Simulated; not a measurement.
Reaction (ligand exchange at the Al–C bond): `C#CO[CH2][AlH][CH3]` + `C[SeH]` → `[CH3][AlH][Se]C` + `C#COC`

Computed with an electronic-structure code on PBE0-D4/def2-TZVP structures; ΔE is electronic, products minus reactants. CBS: MP2 limit from def2 TZ/QZ plus the TZ coupled-cluster correction, frozen cores. This one scheme is used for every species. For Se outer-core shells are correlated without core-valence functions, which leaves a few kJ/mol of doubt a bond. Scalar relativity is left out up to krypton. One conformer a species, not always the lowest.

```csv
species,MP2/def2-TZVPP energy (Eh)
`C#CO[CH2][AlH][CH3]`,-473.29188
`C[SeH]`,-2440.51199
`[CH3][AlH][Se]C`,-2722.36603
`C#COC`,-191.47983
```

**Question.** Work out ΔE.

**Answer.** ΔE = (-2722.36603) + (-191.47983) − (-473.29188) − (-2440.51199) = -0.04199 Eh = -26.3 kcal/mol. CCSD(T)/CBS gives -26.2 kcal/mol.

Largest T1 diagnostic among the species: 0.013.

From PBE to PBE0 (25 % exact exchange), in def2-TZVPP and without D4, ΔE moves by −0.9 kcal/mol. In def2-TZVPP, CCSD(T) changes the Hartree–Fock value by +6.7 kcal/mol (the triples alone add +1.2 kcal/mol) and MP2 changes it by +5.6 kcal/mol. The D4 term adds +1.0 kcal/mol with B3LYP and +0.5 kcal/mol with PBE0; it sums over pairs of atoms, weighted by their polarisabilities, and B3LYP, whose exchange is more repulsive, gets the larger term.

B3LYP here is the variant with VWN-RPA as its local correlation; programs differ in this.

Wall times of runs on species here (6 to 13 atoms): PBE0-D4/def2-TZVPP single point (4 runs), 1.5 to 4.7 s each; PBE0-D4/def2-TZVP relaxation (4 runs), 9.5 s to 1.9 min each; PBE0-D4/def2-TZVP vibrational analysis (2 runs), 43 s to 2.9 min each; CCSD(T)/def2-TZVPP single point (4 runs), 17 s to 17 min each. They ran on 2 to 4 threads of Arm Neoverse V1 (where recorded). Some hosts were shared with other jobs. The program was a development build.
